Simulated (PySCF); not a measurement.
Isomers of C6H5FOS, one GFN2-xTB conformer each. Single-point energies are computed at PBE0/pcSseg-1 (PySCF, gas phase, no added dispersion term), electronic only.

| SMILES | GFN2-xTB relative energy (kcal/mol) |
| --- | --- |
| Cc1cscc(F)c1=O | 20.6 |
| Cc1ccsc1C(=O)F | 0.0 |
| C#C[C@@H]1CS[C@H](F)C1=O | 52.6 |
| Cc1ccc(C(=O)F)s1 | 0.5 |
| FCc1ccc(=S)oc1 | 14.9 |

Conformers: `[CH3:1][c:2]1[cH:3][cH:4][s:5][c:6]1[C:7](=[O:8])[F:9]` with S5–C6–C7–O8 180°; `[CH:1]#[C:2][C@@H:3]1[CH2:4][S:5][C@H:6]([F:7])[C:8]1=[O:9]` with C2–C3–C4–S5 -145°, C3–C4–S5–C6 38°, C4–S5–C6–F7 77°, S5–C6–C8–O9 -144°; `[CH3:1][c:2]1[cH:3][cH:4][c:5]([C:6](=[O:7])[F:8])[s:9]1` with C4–C5–C6–O7 180°; `[F:1][CH2:2][c:3]1[cH:4][cH:5][c:6](=[S:7])[o:8][cH:9]1` with F1–C2–C3–C4 54°.

Problem. What does PBE0/pcSseg-1 give for the same structures?

Solution. 
```csv
SMILES,PBE0/pcSseg-1 E (Eh),PBE0/pcSseg-1 (kcal/mol),GFN2-xTB (kcal/mol),point group
Cc1ccc(C(=O)F)s1,-804.27342,0.0,0.5,Cs
Cc1ccsc1C(=O)F,-804.27298,0.3,0.0,Cs
Cc1cscc(F)c1=O,-804.23435,24.5,20.6,Cs
FCc1ccc(=S)oc1,-804.21703,35.4,14.9,C1
C#C[C@@H]1CS[C@H](F)C1=O,-804.16658,67.0,52.6,C1
```

GFN2-xTB puts Cc1ccsc1C(=O)F lowest instead; measured from each level's own lowest isomer, the values differ by up to 20.5 kcal/mol (FCc1ccc(=S)oc1: 14.9 against 35.4). As drawn, the lowest has an aromatic ring, which the highest lacks; the highest has a C≡C bond, which the lowest lacks. Neighbours under 2.5 kcal/mol apart (Cc1ccc(C(=O)F)s1 and Cc1ccsc1C(=O)F) can change places with a better method, another conformer or zero-point energy.

Problem. Which frontier levels, dipoles and rotational constants go with these structures?

Solution. 
```
                  SMILES  HOMO (eV, PBE0/pcSseg-1)  LUMO (eV)  dipole (D)       A, B, C (MHz)
        Cc1ccc(C(=O)F)s1                     -7.45      -2.08        5.27  3554, 917.3, 732.4
          Cc1ccsc1C(=O)F                     -7.57      -2.06        4.30   2051, 1424, 844.9
          Cc1cscc(F)c1=O                     -6.99      -1.85        4.44   1699, 1582, 823.2
          FCc1ccc(=S)oc1                     -6.44      -2.38        4.58  4732, 694.0, 623.5
C#C[C@@H]1CS[C@H](F)C1=O                     -7.49      -1.64        2.28    2064, 1184, 1011
```

Timing: 5 timed runs behind this (PBE0/pcSseg-1 NMR shielding; inputs of 14 atoms) took 28 to 73 s of wall time each (median 48 s), on one thread of Arm Neoverse V1 (where recorded). Some hosts were shared with other jobs, which can slow a run.
